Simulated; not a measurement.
Isoelectronic series with 18 electrons, all held in the configuration [Ar], which need not be the ground one along the series. All-electron calculation, scalar-relativistic Kohn-Sham, PBE, spin-polarised, spherical densities, point nucleus. Program: a radial shooting solver on a logarithmic mesh with Libxc functionals. Total energies (hartree) and orbital eigenvalues (Ry):

ion,E (hartree),3p,3s,2p
Ar,-529.22987,-0.75483,-1.78506,-16.89631
V5+,-943.05094,-8.63117,-10.63412,-43.01364
Ni10+,-1483.25285,-22.39850,-25.46047,-82.15802
As15+,-2151.56895,-41.89105,-46.13923,-134.1617
Sr20+,-2950.44722,-67.11150,-72.73665,-199.0894
Tc25+,-3882.94442,-98.10556,-105.3803,-277.0758
Cd30+,-4952.75610,-134.9418,-144.2419,-368.2991
I35+,-6164.28727,-177.7064,-189.5362,-472.9735
Ce40+,-7522.7532,-226.5011,-241.5251,-591.3472
Eu45+,-9034.3144,-281.4434,-300.5251,-723.7017
Er50+,-10706.2551,-342.6663,-366.9173,-870.3526
Ta55+,-12547.2226,-410.3194,-441.1620,-1031.651
Pt60+,-14567.5510,-484.5693,-523.8181,-1207.983
Bi65+,-16779.7105,-565.6007,-615.5697,-1399.774
Ra70+,-19198.9447,-653.6173,-717.2649,-1607.487
Np75+,-21844.2045,-748.8435,-829.9716,-1831.627
Cf80+,-24739.5656,-851.5248,-955.0625,-2072.739
Lr85+,-27916.4854,-961.9292,-1094.350,-2331.407
Hs90+,-31417.6023,-1080.347,-1250.309,-2608.252
Og100+,-39667.1183,-1342.483,-1628.309,-3219.057

Cost: 20 timed runs behind this took 0.15 to 0.18 s of wall time each (median 0.16 s), on one thread (processor not recorded).
